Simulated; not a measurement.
C₈H₁₂Hf⁺, that is Hf(vinyl)4 with one electron fewer. The state is a doublet with charge 1. Geometry PBE0-D4/def2-SVP, that of the neutral singlet; atoms count from 1.

```csv
atom,x (Å),y (Å),z (Å)
Hf1,-0.002,0.001,-0.001
C2,0.417,-1.821,-1.149
C3,-0.799,-2.391,-1.183
H4,1.264,-2.367,-1.582
H5,-1.692,-1.884,-0.766
H6,-1.030,-3.377,-1.612
C7,-1.315,1.256,-1.232
C8,-0.491,1.571,-2.246
H9,-2.314,1.707,-1.209
H10,0.527,1.141,-2.325
H11,-0.731,2.255,-3.074
C12,1.858,1.062,0.474
C13,2.570,0.087,1.063
H14,2.338,2.035,0.310
H15,2.136,-0.914,1.260
H16,3.613,0.174,1.403
C17,-0.973,-0.493,1.904
C18,-1.273,0.732,2.368
H19,-1.311,-1.367,2.474
H20,-0.953,1.650,1.837
H21,-1.840,0.944,3.286
```

In the def2 sets Hf takes a core potential; there is no spin–orbit coupling.

(1) Estimate the Mulliken populations from the PBE0/def2-TZVP orbitals of the program.

(2) Where does the spin sit?

(3) And the Mayer bond orders between bonded heavy atoms (over 0.3)?

## Answers

(1) 
| atom | charge (e) | spin (α − β) | d electrons |
| --- | --- | --- | --- |
| Hf1 | 0.67 | 0.09 | 1.97 |
| C2 | -0.30 | 0.20 | – |
| C3 | -0.17 | -0.02 | – |
| H4 | 0.19 | 0.02 | – |
| H5 | 0.17 | 0.01 | – |
| H6 | 0.19 | 0.02 | – |
| C7 | -0.30 | 0.21 | – |
| C8 | -0.17 | -0.02 | – |
| H9 | 0.19 | 0.02 | – |
| H10 | 0.17 | 0.01 | – |
| H11 | 0.19 | 0.02 | – |
| C12 | -0.31 | 0.14 | – |
| C13 | -0.16 | 0.06 | – |
| H14 | 0.18 | 0.00 | – |
| H15 | 0.18 | 0.01 | – |
| H16 | 0.19 | 0.02 | – |
| C17 | -0.31 | 0.15 | – |
| C18 | -0.16 | 0.05 | – |
| H19 | 0.18 | 0.00 | – |
| H20 | 0.18 | 0.01 | – |
| H21 | 0.19 | 0.02 | – |
Mulliken values and Mayer orders depend strongly on the basis.

(2) Summed by element: Hf 0.09, C 0.76, H 0.14, of 1 unpaired in all. Largest on single atoms: C7 0.21, C2 0.20, C17 0.15.

(3) Hf1–C2 0.89 (2.19 Å); Hf1–C7 0.89 (2.19 Å); Hf1–C12 0.93 (2.19 Å); Hf1–C17 0.93 (2.19 Å); C2–C3 1.82 (1.34 Å); C7–C8 1.83 (1.34 Å); C12–C13 1.78 (1.34 Å); C17–C18 1.78 (1.34 Å).
